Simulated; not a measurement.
Nb I, configuration [Kr] 4d4 5d1 (not the ground configuration). All-electron calculation, scalar-relativistic Kohn-Sham, B86b exchange with PBE correlation, spin-polarised, spherical densities, finite nucleus; open shells are filled with parallel spins first (spin-orbit coupling, left out, can overturn this in heavy ions); Fermi nuclear charge, rms radius 4.324 fm. Program: a radial shooting solver on a logarithmic mesh with Libxc functionals.

X-ray form factor f0, the Fourier transform of the density (f0(0) = 41):

| sin(theta)/lambda (1/angstrom) | f0 (electrons) |
|---|---|
| 0.05 | 39.334 |
| 0.1 | 37.446 |
| 0.15 | 35.018 |
| 0.2 | 32.427 |
| 0.25 | 29.956 |
| 0.3 | 27.724 |
| 0.4 | 24.072 |
| 0.5 | 21.324 |
| 0.6 | 19.141 |
| 0.8 | 15.523 |
| 1 | 12.427 |
| 1.25 | 9.447 |
| 1.5 | 7.527 |
| 2 | 5.676 |

The run behind this took 0.43 s of wall time on one thread of Intel Xeon Platinum 8259CL. The host was shared with other jobs, which can slow a run.
